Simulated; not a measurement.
Gas-phase electronic energies from the program, PBE0-D4/def2-TZVP geometries. CBS: MP2 limit from def2 TZ/QZ plus the TZ coupled-cluster correction, frozen cores. This one scheme is used for every species. DFT in def2-TZVPP. HSE06 is defined as in plane-wave codes. Scalar relativity is left out up to krypton. Each species was taken in one conformer, which may not be the lowest.

`C[SiH2][NH][ZnH]` + `[SiH3]Cl` → `Cl[SiH2][ZnH]` + `C[SiH2]N`  (formal exchange of groups at a Zn–N bond)

`C[SiH2][NH][ZnH]`:

```xyz
11

C     1.185    0.089    0.851
Si   -0.588    0.649    0.644
N    -1.211   -0.041   -0.796
Zn   -0.325   -1.141   -1.949
H     1.254   -1.000    0.933
H     1.615    0.513    1.763
H     1.809    0.415    0.013
H    -0.623    2.144    0.619
H    -1.368    0.243    1.853
H    -2.168    0.187   -1.025
H     0.420   -2.058   -2.906
```

`[SiH3]Cl`:

Cartesian coordinates in Å:
```
Si -0.003 0.090 -0.092
Cl 0.039 -1.344 1.378
H 1.273 0.841 -0.052
H -1.144 0.997 0.167
H -0.165 -0.583 -1.401
```

`Cl[SiH2][ZnH]`:

Cartesian coordinates in Å:
```
Cl -1.102 0.386 2.006
Si -0.667 0.341 -0.030
Zn 1.456 -0.709 -0.317
H -1.799 -0.372 -0.682
H -0.726 1.752 -0.500
H 2.838 -1.397 -0.477
```

`C[SiH2]N`:

Cartesian coordinates in Å:
```
C -1.292 0.085 -0.530
Si 0.280 -0.590 0.228
N 1.544 0.544 0.506
H -2.027 -0.714 -0.665
H -1.098 0.532 -1.509
H -1.740 0.851 0.108
H 0.828 -1.635 -0.681
H -0.056 -1.195 1.546
H 2.082 0.912 -0.261
H 1.481 1.210 1.258
```

```json
{"species": "`C[SiH2][NH][ZnH]`", "HSE06 energy (Eh)": "-2165.53638"}
{"species": "`[SiH3]Cl`", "HSE06 energy (Eh)": "-751.26443"}
{"species": "`Cl[SiH2][ZnH]`", "HSE06 energy (Eh)": "-2530.40486"}
{"species": "`C[SiH2]N`", "HSE06 energy (Eh)": "-386.39295"}
```

Q: Work out ΔE.

A: ΔE = (-2530.40486) + (-386.39295) − (-2165.53638) − (-751.26443) = 0.00300 Eh = +7.9 kJ/mol. CCSD(T)/CBS gives +26.3 kJ/mol.

Largest T1 diagnostic among the species: 0.014.

From BLYP to BHLYP (50 % exact exchange), in def2-TZVPP and without D4, ΔE moves by +4.9 kJ/mol. Leaving LDA and LC-ωPBE aside and taking each functional with its dispersion term where it has one, the values, not all of them listed here, spread over 15.4 kJ/mol, from PBE-D4 to B2PLYP. LDA lies +8.8 kJ/mol from PBE without D4. In def2-TZVPP, CCSD(T) changes the Hartree–Fock value by +9.7 kJ/mol (the triples alone add +1.8 kJ/mol) and MP2 by +18.0 kJ/mol.

Wall times of runs on species here (5 to 11 atoms): PBE-D4/def2-TZVPP single point (4 runs), 1.1 to 2.6 s each on 2 to 4 threads; LC-wPBE/def2-TZVPP single point (2 runs), 2.2 to 2.3 s each on 2 to 4 threads; PBE0-D4/def2-TZVPP single point (4 runs), 1.1 to 2.9 s each on 2 to 4 threads; PBE0-D4/def2-TZVP relaxation (4 runs), 5.5 to 52 s each on 2 to 4 threads; CCSD(T)/def2-TZVPP single point (2 runs), 2.6 to 50 s each on 2 threads; PBE0-D4/def2-TZVP vibrational analysis (4 runs), 13 s to 2.6 min each on 2 to 4 threads. They ran on AMD EPYC 7B13 or Intel Xeon Platinum 8488C (where recorded). Some hosts were shared, and the program was a development build.
